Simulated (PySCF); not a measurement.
# Diatomics of Cl with the sixth-period p block

PBE with double-zeta basis sets in PySCF, for the lowest determinant that a PBE0 search found; no spin–orbit coupling. De refers to high-spin ground-configuration atoms. A positive dipole means M(−)Cl(+).

| M | basis | state (unpaired electrons) | Re (Å) | ωe (cm⁻¹) | De (eV) | μ (D) |
| --- | --- | --- | --- | --- | --- | --- |
| Tl | def2-SVP | singlet (closed shell) | 2.537 | 289 | 4.50 | -3.84 |
| Pb | def2-SVP | doublet (π ↑) | 2.508 | 314 | 3.91 | -3.22 |
| Bi | def2-SVP | triplet (π ↑↑) | 2.487 | 330 | 3.19 | -2.83 |
| At | def2-SVP | singlet (closed shell) | 2.486 | 335 | 2.41 | -1.92 |

(1) By what factor does the harmonic wavenumber vary along the series?

The state changes along the series, so neighbouring rows are not always alike in their bonding.

Spin–orbit coupling is left out, which matters for elements this heavy, above all for dissociation energies. States were picked by a PBE0 search and need not be the measured ground states.

Answers

(1) At PBE it runs from 289 cm⁻¹ (TlCl) to 335 cm⁻¹ (AtCl), a factor of 1.16.
